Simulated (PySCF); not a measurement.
## Relativistic terms along the 14-electron series

Hartree-Fock calculated with PySCF 2.14 for the closed shells 1s1/2, 2s1/2, 2p1/2, 2p3/2, 3s1/2, 3p1/2, each ion in its own even-tempered s, p basis with a Gaussian nucleus. DC is four-component Dirac-Coulomb; Gaunt and Breit enter at first order (for levels, after relaxing the spinors in their mean field); X2C-1e keeps the bare 1/r₁₂; QED is absent.

```json
{"ion": "Zr²⁶⁺", "E(DC) (hartree)": "-3133.643", "X2C-1e − DC (hartree)": "0.5912", "Gaunt (hartree)": "2.080", "Breit (hartree)": "1.894"}
{"ion": "Rh³¹⁺", "E(DC) (hartree)": "-4052.098", "X2C-1e − DC (hartree)": "0.8532", "Gaunt (hartree)": "3.055", "Breit (hartree)": "2.779"}
{"ion": "Sn³⁶⁺", "E(DC) (hartree)": "-5098.407", "X2C-1e − DC (hartree)": "1.186", "Gaunt (hartree)": "4.307", "Breit (hartree)": "3.916"}
{"ion": "Cs⁴¹⁺", "E(DC) (hartree)": "-6277.390", "X2C-1e − DC (hartree)": "1.600", "Gaunt (hartree)": "5.877", "Breit (hartree)": "5.342"}
{"ion": "Sm⁴⁸⁺", "E(DC) (hartree)": "-8161.984", "X2C-1e − DC (hartree)": "2.341", "Gaunt (hartree)": "8.695", "Breit (hartree)": "7.905"}
{"ion": "Ho⁵³⁺", "E(DC) (hartree)": "-9684.941", "X2C-1e − DC (hartree)": "3.009", "Gaunt (hartree)": "11.22", "Breit (hartree)": "10.20"}
{"ion": "Re⁶¹⁺", "E(DC) (hartree)": "-12452.734", "X2C-1e − DC (hartree)": "4.371", "Gaunt (hartree)": "16.32", "Breit (hartree)": "14.85"}
{"ion": "Tl⁶⁷⁺", "E(DC) (hartree)": "-14820.099", "X2C-1e − DC (hartree)": "5.693", "Gaunt (hartree)": "21.14", "Breit (hartree)": "19.25"}
{"ion": "Ra⁷⁴⁺", "E(DC) (hartree)": "-17935.053", "X2C-1e − DC (hartree)": "7.659", "Gaunt (hartree)": "28.07", "Breit (hartree)": "25.60"}
{"ion": "Lr⁸⁹⁺", "E(DC) (hartree)": "-26157.738", "X2C-1e − DC (hartree)": "14.28", "Gaunt (hartree)": "49.18", "Breit (hartree)": "45.05"}
```

Q: With what power of Z does each term grow between Z = 45 and Z = 103?

A: X2C-1e − DC: 3.40; Gaunt: 3.36; Breit: 3.36. One-electron relativistic terms scale as Z⁴α² at low Z and faster as Zα grows; two-electron ones (picture change, Gaunt, Breit) as Z³α².

Timing: 10 timed runs behind this needed 1.9 to 4.1 min of wall time each (median 2.4 min), on one thread of various Arm Neoverse and Intel Xeon processors. The hosts were shared with other jobs.
